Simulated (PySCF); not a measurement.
# Working out the ionisation energy of Np⁺

Np⁺ [Rn] 5f4 6d1 7s1 (high-spin determinant) → Np²⁺ [Rn] 5f5 (high-spin determinant). Computed with PySCF 2.14 in cc-pVDZ-X2C, with scalar relativity by spin-free X2C-1e. Frozen: [Xe] 4f14 5d10. Energies in hartree (1 hartree = 27.21139 eV):

| part | Np⁺ (lower) | Np²⁺ (upper) |
| --- | --- | --- |
| UHF | -28763.253599 | -28762.836509 |
| CCSD correlation | -0.336043 | -0.345069 |
| (T) | -0.013011 | -0.011852 |

Task: What does Hartree-Fock give?

Result: (-28762.836509) − (-28763.253599) = 0.417090 hartree = 11.350 eV.

Task: What do CCSD and CCSD(T) give?

Result: The CCSD correlation energies differ by -0.009026 hartree = -0.246 eV and the triples by 0.001159 hartree = 0.032 eV, so CCSD gives 11.104 eV and CCSD(T) 11.136 eV.

A first-order spin-orbit estimate adds 0.461 eV to CCSD(T) (valence), giving 11.597 eV against 11.5 ± 0.4 eV (semi-empirical (NIST evaluation); NIST Atomic Spectra Database, ionization energies).

One determinant can mix LS terms or lose the atom's symmetry, so its energy needn't be that of a pure term.

A double-zeta basis recovers only part of the correlation energy.

What remains against the reference includes basis incompleteness, the frozen core and higher excitations.
